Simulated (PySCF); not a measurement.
## Correlation energy of Ds¹⁰²⁺ (darmstadtium, charge +102)

[He] 2s2 2p4, high-spin 3P determinant. Computed with PySCF 2.14 in an uncontracted even-tempered set (17 s from 100 bohr⁻², ratio 2.2; 14 p from 130 bohr⁻², ratio 2.2; 5 d from 500 bohr⁻², ratio 2.4; 5 f from 760 bohr⁻², ratio 2.4; 4 g from 1100 bohr⁻², ratio 2.4), with scalar relativity by spin-free X2C-1e. Frozen: nothing; 8 electrons correlated; the 6 highest virtual orbitals of each spin left out.

MP2 pair energies summed by pair of shells (mhartree):

```json
{"pair": "2s-2p", "energy": "-121.55", "share (%)": "26.2"}
{"pair": "1s-1s", "energy": "-117.02", "share (%)": "25.3"}
{"pair": "2p-2p", "energy": "-109.20", "share (%)": "23.6"}
{"pair": "1s-2s", "energy": "-49.45", "share (%)": "10.7"}
{"pair": "1s-2p", "energy": "-42.01", "share (%)": "9.1"}
{"pair": "2s-2s", "energy": "-23.92", "share (%)": "5.2"}
```

Total MP2 correlation energy: -463.15 mhartree.

At this charge the one-electron X2C treatment keeps the bare 1/r₁₂, with no two-electron picture change or Breit term. That inflates the 1s pair energies well beyond their four-component values; and a scalar Hamiltonian misses the large spin-orbit splitting of the p shells, which matters for ns² → np² pairs.

Spin-orbit coupling is strong in this species, so the high-spin LS determinant is a model state.

Cost: the PySCF run behind this needed 2 s on one thread of Intel Xeon 6975P-C. The host was shared with other jobs. Work shared with other runs, such as the integrals, isn't counted.
